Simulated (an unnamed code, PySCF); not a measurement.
C5H15BSi (SMILES CB(C)[Si](C)(C)C), singlet, geometry from GFN2-xTB. Base run: CASSCF(4,3)/STO-3G in PySCF.

The PySCF input:
```python
from pyscf import gto, scf, mcscf
import numpy

mol = gto.Mole()
mol.atom = '''
    B     0.79056074   -0.38128774    1.03794426
    C     0.52667659   -1.72589172    1.81501761
    H     0.21843946   -2.54601419    1.16942588
    H    -0.30984664   -1.55722824    2.49643245
    H     1.36014107   -2.06780651    2.42619404
    C     1.97306148    0.54405040    1.51521044
    H     2.82047069    0.36977897    0.84894732
    H     2.32608897    0.34517215    2.52561170
    H     1.75172822    1.60680252    1.43494717
    Si   -0.35232978    0.15855149   -0.48657683
    C     0.59646219    1.14043179   -1.83610023
    C    -1.78181476    1.30585826    0.09305236
    C    -1.19024844   -1.31017131   -1.39392390
    H    -0.06001500    1.45043930   -2.64359275
    H     1.05060213    2.03615777   -1.42315177
    H     1.39248857    0.54479376   -2.27362527
    H    -1.39782649    2.20149610    0.57242130
    H    -2.42525724    0.80326061    0.80923333
    H    -2.40237922    1.62057654   -0.74044343
    H    -1.82785136   -1.87538200   -0.72053387
    H    -0.45332043   -1.99810112   -1.79859859
    H    -1.80847199   -0.97289256   -2.22045097
'''
mol.basis = 'sto-3g'
mol.verbose = 4
mol.build()

mf = scf.RHF(mol)
mf.kernel()
mc = mcscf.CASSCF(mf, 3, 4)
mc.fix_spin_(ss=0.0)
mc.kernel()
occ = numpy.linalg.eigvalsh(mc.fcisolver.make_rdm1(mc.ci, mc.ncas, mc.nelecas))[::-1]
ss = mc.fcisolver.spin_square(mc.ci, mc.ncas, mc.nelecas)[0]
print('natural occupations', occ.round(4), ' <S^2>', round(ss, 4))
```

Programs used: unnamed code, PySCF; a row that names a program was run with it.

The base run was repeated with changes; each row names its change, and settings that it needs were set with it.

```
change                                                ΔE vs base (kcal/mol)                      natural occupations  <S^2> of the state        outcome
----------------------------------------------------  ---------------------  ---------------------------------------  ------------------  -------------
base                                                                  0.000                           2.00 1.98 0.02                0.00      converged
start = MP2 natural orbitals                                     (withheld)                           2.00 1.98 0.02                0.00      converged
active space = 8 electrons, 8 orbitals                               -26.74  1.99 1.98 1.97 1.97 0.03 0.02 0.02 0.01                0.00      converged
active space = 6 electrons, 4 orbitals                               -0.073                      2.00 2.00 1.98 0.02                0.00      converged
solver = newton                                                           -                                        -                   -  not converged
correction = SC-NEVPT2                                           (withheld)                           2.00 1.98 0.02                0.00      converged
active space = 6 electrons, 7 orbitals                               -20.11       1.98 1.97 1.97 0.03 0.02 0.02 0.00                0.00      converged
state_average = 2 states                                         (withheld)                                        -                   -      converged
active space = 4 electrons, 6 orbitals                               -10.31            1.98 1.98 0.02 0.02 0.00 0.00                0.00      converged
active space = 4 electrons, 5 orbitals                                -9.75                 1.98 1.98 0.02 0.02 0.00                0.00      converged
code = unnamed; correction = SC-NEVPT2, all electrons                 -205.1                                        -                   -      converged
```

Q: What belongs in the gaps?

A: 
- start = MP2 natural orbitals, ΔE vs base (kcal/mol): -1.82
- correction = SC-NEVPT2, ΔE vs base (kcal/mol): -204.0
- state_average = 2 states, ΔE vs base (kcal/mol): 6.27

Active orbitals are taken around the Fermi level unless the row says otherwise; CASSCF can end in different local minima, and two programs can end on different orbitals. State-averaged rows give the lowest state.
